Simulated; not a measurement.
The numbers below are computed, except where a source is named.
Md25+, configuration [Xe] 4f14 5d8 (the NIST ground configuration).

Level of theory: scalar-relativistic Kohn-Sham, BLYP, spin-polarised, spherical densities, finite nucleus; open shells are filled with parallel spins first (spin-orbit coupling, left out, can overturn this in heavy ions); Fermi nuclear charge, rms radius 5.89 fm (estimated from 0.836 A^(1/3) + 0.57 fm) (a radial shooting solver on a logarithmic mesh with Libxc functionals).

Energy parts (hartree):
| part | energy |
|---|---|
| total | -35378.8506 |
| kinetic | 43521.1799 |
| electron-nucleus | -89481.7654 |
| Hartree | 11117.6001 |
| exchange-correlation | -535.8652 |

Orbitals (lengths in bohr, moments of r in powers of bohr):
| orbital | occ. | eigenvalue (hartree) | <r^4> |
|---|---|---|---|
| 1s up | 1 | -5397.272 | 1.170e-07 |
| 1s down | 1 | -5397.272 | 1.170e-07 |
| 2s up | 1 | -1066.442 | 0.00001524 |
| 2s down | 1 | -1066.417 | 0.00001524 |
| 2p up | 3 | -857.9852 | 0.00001546 |
| 2p down | 3 | -857.9632 | 0.00001546 |
| 3s up | 1 | -294.5342 | 0.0005352 |
| 3s down | 1 | -294.5231 | 0.0005352 |
| 3p up | 3 | -237.8505 | 0.0006917 |
| 3p down | 3 | -237.8386 | 0.0006917 |
| 3d up | 5 | -195.6201 | 0.0005418 |
| 3d down | 5 | -195.6011 | 0.0005418 |
| 4s up | 1 | -95.73892 | 0.01021 |
| 4s down | 1 | -95.71607 | 0.01021 |
| 4p up | 3 | -77.21174 | 0.01488 |
| 4p down | 3 | -77.19098 | 0.01487 |
| 4d up | 5 | -61.07649 | 0.01801 |
| 4d down | 5 | -61.05192 | 0.01798 |
| 4f up | 7 | -44.95359 | 0.01741 |
| 4f down | 7 | -44.92831 | 0.01736 |
| 5s up | 1 | -38.83139 | 0.1448 |
| 5s down | 1 | -38.73610 | 0.1443 |
| 5p up | 3 | -32.49494 | 0.2227 |
| 5p down | 3 | -32.38561 | 0.2225 |
| 5d up | 5 | -26.44289 | 0.3302 |
| 5d down | 3 | -26.33026 | 0.3309 |
| 6s up | 0 | -20.57901 | 1.363 |
| 6s down | 0 | -20.50942 | 1.374 |
| 6p up | 0 | -18.00082 | 2.046 |
| 6p down | 0 | -17.94544 | 2.066 |

The highest occupied level is 5d down at -716.48 eV. The spin density at the nucleus is -82.09 e/bohr^3 (1s -2.94, 2s -26.15, 3s 5.17, 4s 21.96, 5s -80.13). Spin moment in Bohr magnetons: 2. For comparison, the ionisation energy in NIST's Atomic Spectra Database is 723 eV (theoretical). In exact Kohn-Sham theory the highest level is minus the ionisation energy, but local and semilocal functionals leave it too shallow, through self-interaction and a potential that decays too fast; potentials with the right tail come closer. Summed over all electrons, <r^2> = 10.60 bohr^2, which gives a Langevin (diamagnetic) susceptibility term of -8.39 x 10^-6 cm^3/mol.

Cost: the run behind this took 0.3 s of wall time on one thread (processor not recorded).
